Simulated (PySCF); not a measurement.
Species: CH7FSSi2.
SMILES with atom numbers: `[F:1][SiH2:2][S:3][CH2:4][SiH3:5]` (hydrogens: H6, H7 on Si2; H8, H9 on C4; H10, H11, H12 on Si5)

Computed by this run: PBE0-D3(BJ)/def2-SVP geometry optimisation, gas phase (PySCF); density fitting, grid level 1; the optimiser is geomeTRIC in internal coordinates, started from a GFN2-xTB structure with every atom displaced at random (about 0.01 Å).

Step 0: E = -30434.9033 eV
```
atom  x, y, z in Å  |  force x, y, z in eV/Å
F1      1.8556   -1.5950    0.5297   -0.107  -0.102   0.150
Si2     2.1050   -0.2128   -0.2912   -0.733  -0.135   0.930
S3      0.8521    1.3043    0.5437    0.918   0.453  -0.148
C4     -0.6065    0.3667    0.9953   -1.014  -0.061  -0.607
Si5    -1.7871    0.0674   -0.5054    0.768   0.306   1.450
H6      3.4752    0.1738   -0.0267    0.728   0.364  -0.160
H7      1.7598   -0.5512   -1.6515   -0.015  -0.097  -0.904
H8     -1.1113    0.9832    1.7491   -0.151   0.070   0.061
H9     -0.3249   -0.5545    1.4953    0.117  -0.507   0.168
H10    -2.1178    1.3677   -1.0720   -0.219   0.554  -0.340
H11    -1.0929   -0.7654   -1.4630    0.375  -0.509  -0.681
H12    -2.9677   -0.6125    0.0153   -0.667  -0.337   0.080
```

Question: Estimate the geometry and energy of step 1. (The exact step hangs on the optimiser's Hessian estimate; all steps are aligned on step 0, rigid shifts and turns removed.)

Answer: E = -30435.0690 eV, largest force 0.224 eV/Å
```
atom  x, y, z in Å  |  force x, y, z in eV/Å
F1      1.8883   -1.5884    0.6410    0.063  -0.043  -0.008
Si2     2.0918   -0.2440   -0.2511    0.089   0.162  -0.125
S3      0.9137    1.2955    0.6200   -0.133  -0.094   0.007
C4     -0.6283    0.3586    1.0097    0.105   0.020   0.011
Si5    -1.7644    0.0885   -0.4806    0.010  -0.024  -0.037
H6      3.4953    0.2467   -0.2021    0.000  -0.040   0.095
H7      1.7575   -0.5997   -1.6560   -0.128  -0.077   0.057
H8     -1.1402    0.9728    1.7660   -0.030   0.004  -0.005
H9     -0.3591   -0.5899    1.5036   -0.018   0.043  -0.062
H10    -2.1295    1.4022   -1.0875    0.026  -0.007   0.009
H11    -1.0734   -0.7584   -1.5041   -0.011   0.056   0.055
H12    -3.0120   -0.6122   -0.0402    0.027   0.001   0.005
```

The energy changes by -0.1657 eV. The first-order estimate −F·Δx gives -0.3605 eV and the mean of the old and new forces, exact on a quadratic surface, -0.1595 eV. The step makes an angle of 67° with the force vector and moves no atom by more than 0.191 Å.

The cost below is that of the whole optimisation. Time: 41 s wall; peak memory 0.49 GiB. Hardware: one thread, Arm Neoverse V1 (aarch64) (shared host).
